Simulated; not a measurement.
```yaml
crystal:
  periodic: [false, false, false]
  atoms:
    - {symbol: Ge, position_ang: [0.582663, 1.336283, -1.500812]}
    - {symbol: Cl, position_ang: [0.882886, 2.597673, -3.226000]}
    - {symbol: Ge, position_ang: [0.536699, 1.558136, 1.288692]}
    - {symbol: Cl, position_ang: [0.787159, 3.078450, 2.799761]}
    - {symbol: Ge, position_ang: [-1.610267, 0.984656, -0.104731]}
    - {symbol: Cl, position_ang: [-3.607386, 1.798064, -0.199332]}
    - {symbol: Ge, position_ang: [-1.066533, -1.557129, 0.106547]}
    - {symbol: Cl, position_ang: [-2.556512, -3.115611, 0.207248]}
    - {symbol: Ge, position_ang: [1.124881, -1.203064, -1.290573]}
    - {symbol: Cl, position_ang: [1.970818, -2.489316, -2.802997]}
    - {symbol: Ge, position_ang: [1.080678, -0.980754, 1.499020]}
    - {symbol: Cl, position_ang: [1.874905, -2.007377, 3.223178]}
basis:
  gaussian: {orbitals: def2-TZVP, initial_orbitals: start.molden}
total_charge: 1
magnetization: {spin_polarized: true, initial_magnetization: 1}
hamiltonian: {xc: pbe0, dispersion: d4}
scf: {omitted_lower_state_checks: [starts]}
output: {orbitals: {seedname: orbitals}}
```

The file start.molden holds the orbitals of an earlier run on this structure, at another level or in another basis.

```sh
$ dft run in.yaml --threads 6 --pin off --events-out ev --progress --plain --max-ram 7833MiB
```

Task: Does this run fit into the memory that it is given?

Result: No. It has 510 basis functions, and the program plans for 13 GiB where 8 GiB are given.

Cost: the PBE0-D4/def2-TZVP single point behind this (12 atoms in its input) lasted 4.1 s of wall time on 6 threads of Intel Xeon Platinum 8488C. The host was shared, so the time is rough. The program was a development build.
